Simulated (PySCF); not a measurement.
## Nd(III) with different ligands

Computed with PySCF 2.14.0, PBE0, def2-SVP on the ligands, density fitting, scalar-relativistic core potentials, no spin-orbit coupling, vacuum. The metal has lcecp-1-SVP with ECP49. Each complex is relaxed within the symmetry of a template of the same shape. Distances are means of the shortest metal–ligand contacts, charges and spins Mulliken's; removal energies are rigid, with the ligand's formal charge and no counterpoise, so too large; for an anion taken off a cation in vacuum most of it is the attraction of opposite charges, and multiply charged cations can part far more cheaply with an electron moved from ligand to metal. lcecp potentials hold a fixed number of 4f electrons in the core, out of states, spins and gaps. Ligands: MeCN acetonitrile.

```json
{"complex": "[Nd(HCN)]3+", "point group": "C∞v", "M–first ligand (Å)": "2.282", "charge on M (e)": "2.52", "removal of one first-named ligand (eV)": "5.43", "strongest infrared band, degenerate modes summed (cm⁻¹)": "2144", "unstable modes (below −25 cm⁻¹)": "0"}
```

Problem. Order these by the energy to remove one first-named ligand, lowest first.
A. [Nd(MeCN)]3+
B. [Nd(NH3)]3+
C. [Nd(H2CO)]3+
D. [Nd(PH3)]3+
E. [Nd(H2O)]3+

Solution. E (4.87), D (5.35), B (5.44), C (6.06), A (7.20).

Problem. What else do they give?

Solution. 
```
     complex  point group  M–first ligand (Å)  charge on M (e)  removal of one first-named ligand (eV)  strongest infrared band, degenerate modes summed (cm⁻¹)  unstable modes (below −25 cm⁻¹)
[Nd(H2CO)]3+          C2v               2.136             2.46                                    6.06                                                     1437                                0
 [Nd(H2O)]3+          C2v               2.246             2.57                                    4.87                                                     3414                                0
 [Nd(PH3)]3+          C3v               2.975             2.30                                    5.35                                                        –                                0
 [Nd(NH3)]3+          C3v               2.390             2.49                                    5.44                                                        –                                0
[Nd(MeCN)]3+          C3v               2.194             2.35                                    7.20                                                        –                                0
```

One start shape was tried for each, so a minimum needn't be the lowest isomer.

Time and hardware: 24 timed runs behind this (inputs of 4 to 7 atoms) took 0.1 to 73 s of wall time each (median 8.5 s), on 2 threads of various AMD EPYC, Arm Neoverse and Intel Xeon processors. The hosts were shared with other jobs, which can slow a run.
